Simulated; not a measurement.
Question: All-electron atom: Bh+ in [Rn] 5f14 6d4 7s2. Method: Dirac Kohn-Sham, Slater X-alpha with alpha = 0.631, spin-unpolarised, spherical densities, point nucleus; open shells are shared between the two j in proportion to 2j + 1; computed with a radial shooting solver on a logarithmic mesh with Libxc functionals. Some entries of the table are withheld. Estimate them.

| orbital | occ. | eigenvalue (eV) | <r^2> (bohr^2) | <r> (bohr) |
|---|---|---|---|---|
| 1s1/2 | 2 | -169970.9 | 0.0001636 | (1) |
| 2s1/2 | 2 | -33775.69 | 0.002350 | 0.04377 |
| 2p1/2 | 2 | -32681.61 | 0.001554 | 0.03453 |
| 2p3/2 | 4 | -24279.35 | 0.002708 | 0.04708 |
| 3s1/2 | 2 | -8921.949 | 0.01544 | 0.1154 |
| 3p1/2 | 2 | (2) | 0.01364 | 0.1074 |
| 3p3/2 | 4 | (3) | 0.01965 | 0.1298 |
| 3d3/2 | 4 | -5714.839 | 0.01446 | (4) |
| 3d5/2 | 6 | -5353.408 | 0.01599 | (5) |
| 4s1/2 | 2 | -2477.588 | 0.06983 | (6) |
| 4p1/2 | 2 | -2250.483 | 0.06844 | 0.2447 |
| 4p3/2 | 4 | -1688.494 | 0.09325 | 0.2864 |
| 4d3/2 | 4 | -1349.450 | 0.08933 | (7) |
| 4d5/2 | 6 | -1254.918 | 0.09655 | (8) |
| 4f5/2 | 6 | -808.3861 | 0.08435 | 0.2700 |
| 4f7/2 | 8 | -781.1551 | 0.08757 | 0.2753 |
| 5s1/2 | 2 | -613.2453 | 0.2755 | 0.4960 |
| 5p1/2 | 2 | -516.1704 | 0.2899 | 0.5077 |
| 5p3/2 | 4 | -360.8019 | 0.3946 | 0.5927 |
| 5d3/2 | 4 | -223.8251 | 0.4583 | 0.6354 |
| 5d5/2 | 6 | -201.4748 | 0.4982 | 0.6626 |
| 6s1/2 | 2 | -104.9348 | 1.239 | 1.054 |
| 6p1/2 | 2 | (9) | 1.476 | 1.147 |
| 6p3/2 | 4 | (10) | 2.213 | 1.403 |
| 5f5/2 | 6 | -44.7575 | 0.8044 | 0.8252 |
| 5f7/2 | 8 | -40.6995 | 0.8507 | 0.8478 |
| 7s1/2 | 2 | -13.8143 | 8.343 | 2.724 |
| 6d3/2 | 1.6 | -12.6255 | 4.670 | 2.001 |
| 6d5/2 | 2.4 | -10.8187 | 5.447 | 2.157 |

Answer: 
(1) 1s1/2 <r> (bohr): 0.01064
(2) 3p1/2 eigenvalue (eV): -8433.756
(3) 3p3/2 eigenvalue (eV): -6423.279
(4) 3d3/2 <r> (bohr): 0.1109
(5) 3d5/2 <r> (bohr): 0.1171
(6) 4s1/2 <r> (bohr): 0.2483
(7) 4d3/2 <r> (bohr): 0.2785
(8) 4d5/2 <r> (bohr): 0.2899
(9) 6p1/2 eigenvalue (eV): -73.2396
(10) 6p3/2 eigenvalue (eV): -45.4161

The calculation behind this took 0.29 s (wall time) on one thread (processor not recorded).
